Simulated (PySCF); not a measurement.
## Dipole moment and polarisability of `C[C@@H](F)C(F)(F)CF`

Compound: C4H6F4.
Atom-mapped SMILES: `[CH3:1][C@@H:2]([F:3])[C:4]([F:5])([F:6])[CH2:7][F:8]` (hydrogens: H9, H10, H11 on C1; H12 on C2; H13, H14 on C7)

Geometry (GFN2-xTB, Å), atoms numbered from 1 in this order:
```
atom  x, y, z in Å
C1    -1.8250   -0.6104   -0.3660
C2    -0.3946   -0.6679    0.1380
F3     0.3121   -1.6304   -0.5475
C4     0.3438    0.6711   -0.0486
F5     0.2236    1.1182   -1.3275
F6    -0.2699    1.6142    0.7164
C7     1.8373    0.6032    0.2873
F8     2.0149    0.0479    1.5193
H9    -2.2905   -1.5845   -0.2439
H10   -1.8357   -0.3408   -1.4196
H11   -2.3796    0.1305    0.2026
H12   -0.3425   -0.9361    1.2009
H13    2.3449   -0.0271   -0.4489
H14    2.2605    1.6118    0.3054
```

Level: CAM-B3LYP/def2-SVPD (PySCF), static field, nuclei fixed, core orbitals frozen in the response. The polarisability tensor in these axes (au):

```
x   56.84  2.31  1.58
y    2.31 51.21  0.40
z    1.58  0.40 49.85
```

Q: Give the principal values, the mean and the anisotropy Δα = √{½[(α1 − α2)² + (α2 − α3)² + (α1 − α3)²]}.

A: Principal values 49.50, 50.41 and 57.99 au; mean 52.63 au = 7.80 Å³ = 8.68 × 10⁻⁴⁰ C²·m²/J; Δα = 8.08 au (15 % of the mean).

Q: What is the dipole moment, and where does it point?

A: (-0.51, 0.01, -0.08) D, 0.51 D in size, pointing from the negative to the positive side. Measured along this direction, the outermost atoms are H14, H13 and F8 at the negative end and H11 and H9 at the positive end.

Q: Rayleigh depolarisation ratio (linearly polarised light, static tensor)?

A: ρ = 3Δα²/(45ᾱ² + 4Δα²) = 195.7/(124658 + 261.0) = 0.00157.

Q: Traceless (Buckingham) quadrupole moment about the centre of nuclear charge: eigenvalues?

A: -6.18, -5.08, 11.26 D·Å. The values depend on the origin, since the dipole doesn't vanish. The electronic extent ⟨r²⟩ about the same centre is 900 bohr², a root-mean-square distance of 1.95 Å for the 66 electrons.

Q: Sum over states: ᾱ = Σ f/ω², ω in Eh. What share falls to these 8 lowest TDDFT singlets (eV, f)? 9.24, 0.0105; 9.33, 0.0091; 9.71, 0.0134; 9.75, 0.0027; 9.80, 0.0059; 10.08, 0.0610; 10.32, 0.0208; 10.52, 0.0255.

A: They add up to 1.10 au, 2.1 % of the 52.63 au; the largest single term is 0.45 au, from the state at 10.08 eV. Terms in order: 0.09, 0.08, 0.11, 0.02, 0.05, 0.45, 0.14, 0.17 au. Higher excitations give the rest. The strengths listed sum to 0.149.

Q: What molar refraction does this α imply?

A: Lorentz–Lorenz: R = (4π/3)N_A α = 2.5225 cm³/(mol·Å³) × 7.80 Å³ = 19.7 cm³/mol, in the limit of long wavelengths.

Geometry: GFN2-xTB, one conformer, isolated molecule.

Run time: the TDDFT CAM-B3LYP/def2-SVPD run behind this (14 atoms in its input) took 1.7 min on one thread of Arm Neoverse N1, with a peak memory of 0.98 GiB. The host was shared with other jobs.
